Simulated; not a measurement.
Reactions of C$_{2}$H$_{7}$BrSi, SMILES `C[SiH](C)Br`.

Gas-phase electronic energies from the program, PBE0-D4/def2-TZVP geometries. CCSD(T)/CBS is the MP2 limit (def2-TZVPP, def2-QZVPP) plus CCSD(T) − MP2 in def2-TZVPP, frozen cores. This one scheme is used for every species, atoms too. No spin–orbit coupling; open shells (•) take unrestricted orbitals. Spin–orbit coupling would lower the free atoms: a little for C, Si; clearly for Br. Elements past krypton have def2 core potentials. For Br, Hf, I outer-core shells are correlated without core-valence functions, so the limit isn't a true one: a few kJ/mol of doubt a bond, and 10 to 20 or more in all where bonds break to atoms. Scalar relativity is left out up to krypton. One conformer a species, not always the lowest.

Q: Order these by ΔE at CCSD(T)/CBS, lowest first. (Best estimate.)
A. `C[SiH](C)Br` → `C[SiH2]Br` + `[CH2]` (triplet)
B. `C[SiH](C)Br` → ethane + `[SiH]Br`
C. `C[SiH](C)Br` + `OC(Cl)I` → `COC(Cl)I` + `C[SiH2]Br`
D. `C[SiH](C)Br` + `S[SiH2]Cl` → `C[SiH](C)S[SiH2]Cl` + HBr
E. `C[SiH](C)Br` + `[CH3][Hf]([F])([F])[Cl]` → `C[SiH](Cl)Br` + `[CH3][Hf]([CH3])([F])[F]`
F. `C[SiH](C)Br` + H₂ → `C[SiH2]Br` + CH₄
G. `C[SiH](C)Br` → `CC[SiH2]Br`
H. `C[SiH](C)Br` → Br• + 2 C• + 7 H• + Si•

A: F (-16.9 kJ/mol), D (+31.2 kJ/mol), G (+61.4 kJ/mol), C (+98.5 kJ/mol), E (+112.8 kJ/mol), B (+252.3 kJ/mol), A (+486.2 kJ/mol), H (+3937.1 kJ/mol).

Largest T1 diagnostic: 0.015, for `[CH3][Hf]([F])([F])[Cl]`.

Wall-clock times of runs on species here: PBE0-D4/def2-TZVP vibrational analysis (15 runs), 0.15 s to 2.7 min each. They ran on 2 to 4 threads of various AMD EPYC, Arm Neoverse and Intel Xeon processors (where recorded), plus one NVIDIA H100 GPU for one of the runs. Some shared hosts and GPUs; development build.
